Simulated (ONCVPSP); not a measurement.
**phosphorus (P): ONCV pseudisation with PBE, scalar-relativistic reference atom.**

* Element: phosphorus
* Generator: ONCVPSP 4.0.1
* Type: optimised norm-conserving Vanderbilt (ONCV)
* Functional: PBE
* Relativity: scalar-relativistic
* Frozen core: [Ne]
* Valence charge: 5
* Reference configuration: 3s2 3p1 (charge +2)
* Partial waves: 3s: rc 1.25 bohr, ncon 5, nbas 10, qcut 5.9 1/bohr, local; 3p: rc 1.25 bohr, ncon 4, nbas 8, qcut 7.9 1/bohr, 2 projectors, debl 1.5 Ha
* Local potential: the s channel
* Core correction: Teter function, fcfact 5.75, rcfact 1.7

Results:

- Cutoffs needed: 102 Ha and 185 Ha (the cutoffs (Ha) at which the residual kinetic energy of the hardest occupied pseudo-wave falls to 1 and 0.1 mHa per electron)
- Ghost test: ghosts flagged at negative energy: p at -102.3 eV; no localised positive-energy state flagged; a true bound ghost makes a file unfit for plane-wave use
- Largest excitation error: -61 meV (all-electron minus pseudo) for 3s2 3p0, out of 4 test configurations
- rms error of d²Exc/dni dnj: 2.83 mHa without and 8.01 mHa with the model core

Generation and tests took about 1.8 s on one core of a shared server CPU.
